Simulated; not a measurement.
All-electron atom: Fr29+ in [Kr] 4d10 4f12. Method: non-relativistic Kohn-Sham, LDA (Slater exchange, Perdew-Wang correlation), spin-unpolarised, spherical densities, point nucleus; relativity is left out, which matters for an element this heavy; computed with a radial shooting solver on a logarithmic mesh with Libxc functionals.

Normalised radial functions P(r) = r R(r), r in bohr:

```
   r/bohr * 3p (the largest magnitude, 2.67, reaches the edge; | marks zero)
0.0005785                             *
0.0006522                             *
0.0007354                             *
0.0008358                             *
0.0009424                             *
 0.001063                             *
 0.001198                             *
 0.001351                             *
 0.001535                             *
 0.001731                             *
 0.001952                             *
   0.0022                             *
 0.002481                             *
  0.00282                             *
 0.003179                             |*
 0.003585                             |*
 0.004042                             |*
 0.004593                             |*
 0.005179                             |*
 0.005839                             | *
 0.006584                             | *
 0.007423                             |  *
 0.008437                             |  *
 0.009513                             |   *
  0.01073                             |    *
  0.01209                             |     *
  0.01363                             |      *
   0.0155                             |       *
  0.01747                             |        *
   0.0197                             |          *
  0.02221                             |           *
  0.02504                             |            *
  0.02846                             |              *
  0.03209                             |               *
  0.03618                             |               *
   0.0408                             |               *
    0.046                             |              *
  0.05228                             |            *
  0.05895                             |        *
  0.06646                             |    *
  0.07494                             *
  0.08449                       *     |
  0.09603                 *           |
   0.1083           *                 |
   0.1221       *                     |
   0.1376   *                         |
   0.1552  *                          |
   0.1764   *                         |
   0.1989     *                       |
   0.2242         *                   |
   0.2528             *               |
   0.2873                  *          |
    0.324                      *      |
   0.3653                         *   |
   0.4118                           * |
   0.4643                            *|
   0.5278                             *
    0.595                             *
   0.6709                             *
   0.7564                             *
   0.8529                             *
   0.9694                             *
    1.093                             *
    1.232                             *
```

3p: eigenvalue -4332.9 eV, 1 radial node at r = 0.0752 bohr, <r> = 0.173 bohr, 90 % of the charge inside 0.257 bohr.

The calculation behind this needed 0.12 s of wall time on one thread of Arm Neoverse N1. The host was shared, so the time is rough.
